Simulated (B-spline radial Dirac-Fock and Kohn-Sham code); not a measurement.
## Compton profile of Rf³⁵⁺

System: the Rf³⁵⁺ ion, [Xe] 4f14 5d1 (predicted ground configuration).

Model: the impulse approximation on relativistic Hartree-Fock (Dirac-Fock) wave functions, averaged over the configuration. Program: a radial atomic solver. pz is in atomic units of momentum; subshell profiles are per electron, for a selection of subshells; open shells are spread over both j values by their weights.

```
 pz   J total   J 4s1/2   J 4f5/2   J 5d3/2   J 5d5/2
  0     3.280    0.0922    0.0367    0.0902    0.0923
0.4     3.270    0.0915    0.0367    0.0902    0.0923
0.5     3.264    0.0911    0.0367    0.0902    0.0923
0.6     3.257    0.0906    0.0367    0.0902    0.0923
0.8     3.240    0.0894    0.0367    0.0902    0.0923
  1     3.216    0.0879    0.0367    0.0902    0.0923
1.2     3.188    0.0861    0.0367    0.0901    0.0922
1.4     3.154    0.0840    0.0367    0.0900    0.0921
1.6     3.114    0.0817    0.0367    0.0898    0.0918
1.8     3.068    0.0792    0.0367    0.0895    0.0914
  2     3.018    0.0764    0.0367    0.0889    0.0908
2.5     2.873    0.0688    0.0367    0.0863    0.0878
  3     2.710    0.0606    0.0367    0.0812    0.0821
  4     2.385    0.0443    0.0367    0.0630    0.0623
  5     2.119    0.0303    0.0364    0.0399    0.0380
  7     1.736    0.0142    0.0344    0.0112    0.0105
 10     1.206    0.0103    0.0268   0.00714   0.00740
 15    0.6353   0.00671    0.0120   0.00226   0.00199
 20    0.3740   0.00200   0.00423  0.000630  0.000650
 30    0.1550   0.00101  0.000481  0.000472  0.000465
 40   0.07711  0.000537  6.45e-05  0.000191  0.000167
 60   0.02626  5.46e-05  2.26e-06  2.26e-05  1.66e-05
100  0.006686  2.81e-05    < 1e-6    < 1e-6    < 1e-6
```

J(0) = 3.280. The 5p3/2 subshell gives the largest part, 14 %.

Mean momentum ⟨p⟩ by subshell (a.u.): 1s1/2 145, 2s1/2 51.2, 2p1/2 65.6, 2p3/2 47.8, 3s1/2 24.6, 3p1/2 29.2, 3p3/2 24.0, 3d3/2 28.7, 3d5/2 27.4, 4s1/2 13.4, 4p1/2 15.1, 4p3/2 13.0, 4d3/2 14.7, 4d5/2 14.2, 4f5/2 15.8, 4f7/2 15.5, 5s1/2 7.76, 5p1/2 8.46, 5p3/2 7.62, 5d3/2 8.28, 5d5/2 8.06.

Values without a named source are computed, but for edge energies of neutral atoms, which are taken from tables.
